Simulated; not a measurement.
**Worked example: SiH(CH3)(OH)(SiH3) + CHF3O → CH8O2Si2 + CHF3**

Species: SiH(CH3)(OH)(SiH3), singlet; CHF3O `OC(F)(F)F`, singlet; CH8O2Si2 `C[SiH](O)[SiH2]O`, singlet; CHF3 (trifluoromethane) `FC(F)F`, singlet. The partners trade H for OH: Si–H and C–OH bonds give way to Si–OH and C–H.

Shapes, held fixed at every level: PBE0-D4/def2-TZVP. Flexible molecules stand in one conformer, not always the lowest. Programs: an electronic-structure code. Electronic energies: no zero-point or thermal term.

At CCSD(T)/CBS estimate; 1 Eh = 2625.50 kJ/mol:

| species | energy (Eh) |
| --- | --- |
| SiH(CH3)(OH)(SiH3) | -696.247023 |
| CHF3O | -413.214085 |
| CH8O2Si2 | -771.472932 |
| CHF3 | -338.028956 |

Task: Work out ΔE of the reaction at this level.

Result: 
1. Products less reactants: (-771.472932) + (-338.028956) − [(-696.247023) + (-413.214085)] = -0.040780 Eh = -107.1 kJ/mol.

Other levels give -109.6 (MP2/def2-TZVPP) to -95.9 kJ/mol (r2SCAN-D4/def2-TZVPP). No measured value is set beside it here. The CBS estimate extrapolates MP2 from def2-TZVPP and def2-QZVPP and adds CCSD(T) − MP2 in the triple-zeta set, cores frozen.

Run times: 15 of the runs behind this (inputs of 5 to 13 atoms) took 1.4 s to 4.4 min of wall time each (median 8.5 s), on 2 to 4 threads of Arm Neoverse V2 (where recorded). Some hosts were shared with other jobs. The program was a development build.
